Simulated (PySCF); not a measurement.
A species of formula C5H8O2 has this rotational fingerprint, computed with PBE0/pcSseg-1 in PySCF (dipole) on a GFN2-xTB geometry, gas phase:

| Property | Result |
| --- | --- |
| Rotational constants | A = 8213, B = 1365, C = 1188 MHz |
| Dipole components | \|μa\| = 0.63 D, \|μb\| = 1.60 D, \|μc\| = 0.00 D |
| Inertial defect | -6.30 u·Å² |
| κ | -0.95 |

Task: Which candidate fits, each taken in the one conformer that was computed?
A. `[CH3:1][O:2][C:3](=[O:4])[CH:5]1[CH2:6][CH2:7]1` with C1–O2–C3–O4 0°, O2–C3–C5–C6 -146°
B. `[CH2:1]=[CH:2][C:3](=[O:4])[O:5][CH2:6][CH3:7]` with C1–C2–C3–O4 0°, C2–C3–O5–C6 180°, C3–O5–C6–C7 180°

Result: B. It is C=CC(=O)OCC, a near-prolate asymmetric top, point group Cs. The candidates at the same level (rigid rotor, commonest isotopes):

```json
{"SMILES": "C=CC(=O)OCC", "A (MHz)": "8213", "B (MHz)": "1365", "C (MHz)": "1188", "μa (D)": "0.63", "μb (D)": "1.60", "μc (D)": "0.00", "Δ (u·Å²)": "-6.30", "point group": "Cs", "rotor": "near-prolate asymmetric top"}
{"SMILES": "COC(=O)C1CC1", "A (MHz)": "7280", "B (MHz)": "1631", "C (MHz)": "1500", "μa (D)": "0.13", "μb (D)": "1.64", "μc (D)": "0.00", "Δ (u·Å²)": "-42.39", "point group": "Cs", "rotor": "near-prolate asymmetric top"}
```

`COC(=O)C1CC1` has C 26 % too high. In the right answer the mirror of this Cs structure is the ab plane, so μc vanishes by symmetry. No structure here is proved a minimum.

Cost: two timed runs behind this (PBE0/pcSseg-1 NMR shielding; inputs of 15 atoms) needed 14 s of wall time each, on one thread (processor not recorded).
